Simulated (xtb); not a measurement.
Here is a single-point job for xtb on a hypothetical TeCl₃ trication. The geometry isn't relaxed at this charge, and the singlet is imposed, so it need not be the ground state.
```
$ xtb mol.xyz --gfn 2 --chrg 3 --uhf 0 --json

# file mol.xyz
4

Te     0.08225096     0.43564390     0.27167275
Cl     1.90482649    -0.61409172    -0.60663619
Cl    -0.91590711    -1.30425174     1.35407593
Cl    -1.24051054     0.58578566    -1.57843873
```

Problem. What does this run give for the partial charges in atom order, HOMO-LUMO gap, total energy?

Solution. 
```json
{
 "partial_charges_in_atom_order": "Te1 0.40, Cl2 0.87, Cl3 0.87, Cl4 0.87",
 "HOMO-LUMO gap": "0.20 eV",
 "total_energy": "-14.598305 Ha"
}
```
